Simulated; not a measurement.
Reaction (redistribution): `FB(F)OP` + `C[SiH](C)I` → `FB(F)I` + `C[SiH](C)OP`

Calculated with an electronic-structure code (gas phase, PBE0-D4/def2-TZVP geometries, no zero-point term in ΔE). CCSD(T)/CBS adds triple-zeta CCSD(T) − MP2 to the extrapolated MP2 energy (def2 sets, frozen cores). DFT in def2-TZVPP. B3LYP here is the variant with VWN-RPA as its local correlation; programs differ in this. def2 core potentials past Kr. For I outer-core shells are correlated without core-valence functions, which leaves a few kJ/mol of doubt a bond. One conformer a species, not always the lowest.

Question: Is it downhill or uphill in electronic energy at CCSD(T)/CBS, and by how much? (An estimate is asked.)

Answer: the program gave: Uphill: ΔE = +66.1 kJ/mol.

Question: What do these levels give: PBE0-D4, ωB97M-V, r2SCAN, B3LYP, CCSD(T)/def2-TZVPP, HF/CBS(def2)? (An estimate is asked.)

Answer: Computed: PBE0-D4 69.1, ωB97M-V 66.0, r2SCAN 64.7, B3LYP 65.4, CCSD(T)/def2-TZVPP 63.0, HF/CBS(def2) 73.8 kJ/mol.

Largest T1 diagnostic among the species: 0.013.

From PBE to PBE0 (25 % exact exchange), in def2-TZVPP and without D4, ΔE moves by +4.7 kJ/mol. In def2-TZVPP, CCSD(T) changes the Hartree–Fock value by −12.6 kJ/mol (the triples alone add −2.0 kJ/mol) and MP2 changes it by −12.0 kJ/mol.

Wall times of runs on species here (4 to 14 atoms): PBE0-D4/def2-TZVPP single point (4 runs), 2.6 to 15 s each; PBE0-D4/def2-TZVP vibrational analysis (3 runs), 85 s to 2.9 min each. They ran on 2 to 4 threads of AMD EPYC 9R14 or Arm Neoverse V2 (where recorded). Some hosts were shared, so the times are rough. The program was a development build.
